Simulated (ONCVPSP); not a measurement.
# Po (Z = 84), ONCV: configuration errors across variants

| Quantity | Value |
| --- | --- |
| Element | Po |
| Generator | ONCVPSP 4.0.1 |
| Type | optimised norm-conserving Vanderbilt (ONCV) |
| Functional | PBE |
| Relativity | scalar-relativistic |
| Frozen core | [Kr] 4d10 4f14 |
| Valence charge | 24 |
| Reference configuration | 5s2 5p6 5d10 6s2 6p4 |
| Partial waves | 5s+6s: rc 1.45 bohr, ncon 4, nbas 7, qcut 8.4 1/bohr, 2 projectors; 5p+6p: rc 1.15 bohr, ncon 4, nbas 7, qcut 11.7 1/bohr, 2 projectors; 5d: rc 1.15 bohr, ncon 3, nbas 8, qcut 11.6 1/bohr, local |
| Local potential | the d channel |
| Core correction | polynomial model core, fcfact 0.35 |

All-electron excitation energies from the reference (eV): (1) 5s2 5p6 5d10 6s2 6p3 9.210; (2) 5s2 5p6 5d10 6s2 6p2 26.205; (3) 5s2 5p6 5d10 6s2 6p1 51.714; (4) 5s2 5p6 5d10 6s2 6p0 86.313.

Errors AE − PS in meV (a dash: test not solved or not reliable):

| change | (1) | (2) | (3) | (4) | bound ghosts | GHOST(+) flags above zero |
| --- | --- | --- | --- | --- | --- | --- |
| base | -3.7 | -11 | -20 | -29 | none | s |
| all radii but the core radius scaled by about 0.85 (s 1.22, p 0.98, d 0.98 bohr) | -3.8 | -11 | -23 | -40 | none | none |
| all radii but the core radius scaled by about 0.94 (s 1.38, p 1.08, d 1.08 bohr) | -3.8 | -11 | -23 | -39 | none | none |
| all radii but the core radius scaled by about 1.10 (s 1.60, p 1.26, d 1.26 bohr) | -3.9 | -12 | -24 | -42 | none | s |
| all radii but the core radius scaled by about 1.17 (s 1.70, p 1.34, d 1.34 bohr) | -4.1 | -12 | -25 | -43 | none | none |
| all radii but the core radius scaled by about 1.25 (s 1.82, p 1.44, d 1.44 bohr) | -4.5 | -13 | -27 | -45 | none | none |
| all radii but the core radius scaled by about 1.32 (s 1.92, p 1.52, d 1.52 bohr) | -12 | -32 | -59 | -94 | none | none |

Q: Give the same row for: all radii but the core radius scaled by about 0.82 (s 1.18, p 0.94, d 0.94 bohr).

A: -3.8, -11, -23, -40; bound ghosts: none; GHOST(+) flags above zero: none.

Run times: 8 timed runs behind this took 4.8 to 5.1 s of wall time each (median 4.9 s), on one thread (processor not recorded).
